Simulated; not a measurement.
`FC(F)I` → `F[C]F` + HI at 600 K and 1 bar (formal loss of a carbene).

Program: an electronic-structure code. Geometries: PBE0-D4/def2-TZVP. ΔE: electronic, gas phase. CCSD(T)/CBS adds triple-zeta CCSD(T) − MP2 to the extrapolated MP2 energy (def2 sets, frozen cores). This one scheme is used for every species. Elements past krypton have def2 core potentials. For I outer-core shells are correlated without core-valence functions, which leaves a few kJ/mol of doubt a bond.

| species | CCSD(T)/CBS energy (Eh) | H − E (kJ/mol) | S (J/(mol·K)) |
| --- | --- | --- | --- |
| `FC(F)I` | -535.65810 | 93.5 | 350.6 |
| `F[C]F` | -237.54028 | 42.2 | 271.0 |
| HI | -298.03592 | 31.6 | 227.0 |

H − E and S are ideal-gas, rigid-rotor, harmonic terms from PBE0-D4/def2-TZVP. 1 Eh = 2625.50 kJ/mol, R = 8.31446 J/(mol·K).

Question: By hand: ΔE, ΔH, ΔS and ΔG.

Answer: ΔE = (-237.54028) + (-298.03592) − (-535.65810) = 0.08190 Eh = 215.0 kJ/mol. Δ(H − E) = 42.2 + 31.6 − 93.5 = -19.7, so ΔH = 195.3 kJ/mol. ΔS = 271.0 + 227.0 − 350.6 = 147.4 J/(mol·K). ΔG = 195.3 − 600 × (147.4)/1000 = 106.9 kJ/mol.

Question: By hand: the equilibrium constant, and the temperature at which ΔG would vanish if ΔH and ΔS stayed fixed.

Answer: log₁₀ K = −ΔG/(RT ln 10) = -9.3. ΔG = 0 at ΔH/ΔS = 1325 K.

The number of gas molecules changes by +1, which sets the sign of ΔS. A doubt of 5 kJ/mol in ΔE shifts log₁₀ K by 0.4 here. These are equilibria of isolated gas molecules and say nothing of rates. Largest T1 diagnostic: 0.017 (customary marks: 0.02 for closed shells, 0.045 for open ones).

Wall times of runs on species here (2 to 5 atoms): PBE0-D4/def2-TZVP vibrational analysis (3 runs), 3.6 to 48 s each; PBE0-D4/def2-TZVP relaxation (3 runs), 2 to 15 s each. They ran on 2 threads of AMD EPYC 7R13 (where recorded). Some hosts were shared with other jobs. The program was a development build.
